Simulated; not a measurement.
The structure below was handed to an optimiser as a first guess. C2H6OSi2 (intended: SMILES C1=C[SiH2][SiH2]O1), flat 2D drawing taken as the geometry.

```xyz
11

C      1.6596    -0.9322     0.0000
C      1.2697     0.7213     0.0000
Si    -0.4233     0.8614     0.0000
Si    -1.0797    -0.7055     0.0000
O      0.2076    -1.8140     0.0000
H      2.6575    -1.3502     0.0000
H      1.9757     1.5411     0.0000
H     -1.8312     1.2846     0.0000
H     -0.1495     2.3059     0.0000
H     -1.9174    -1.9137     0.0000
H     -2.3689     0.0013     0.0000
```
Charge 0, spin multiplicity 1.

**Question.** What does the optimisation end at, by PBE0/def2-TZVP, restricted as run?

**Answer.** After 20 energy evaluations the energy has fallen by 13.30 eV and it ends as a complex of C2H4OSi2 + H2 (closest contact H8···H10 3.0 Å), SMILES [H][H].c1c[siH][siH]o1. Against the intended bonding: No longer counted as bonds: Si3–H8 (1.47 → 3.57 Å), Si4–H11 (1.47 → 3.19 Å). Newly counted as bonds: H8–H11 (1.39 → 0.75 Å). The end point (C1): minimum of the loosely bound pieces.

Final geometry:
```xyz
11

C      1.8363    -0.8446     0.0052
C      1.7404     0.5099    -0.0448
Si     0.0309     1.0979    -0.2624
Si    -0.7583    -0.9072     0.2921
O      0.7630    -1.6326     0.0167
H      2.7724    -1.3927     0.0713
H      2.6501     1.0969    -0.0132
H     -3.5162     0.6836    -0.2646
H     -0.2777     2.4670     0.2241
H     -1.7037    -1.7317    -0.5067
H     -3.5370     0.6535     0.4822
```

Another start of this set ends 2.23 eV lower at this level (the intended structure, SMILES C1=C[SiH2][SiH2]O1; Cs). The run left the plane of its flat start without a push: numerical noise or an electronic solution of lower symmetry broke it. Distances between the pieces and their soft modes are only loosely converged. Bonds are judged by distance (1.2 times the sum of covalent radii, 1.32 for bridging hydrogen, 1.5 where pieces are held stiffly; atoms across a flat four-ring of two O, N, S or halogen bridges, and doubly bridged s-block atoms, are not joined).
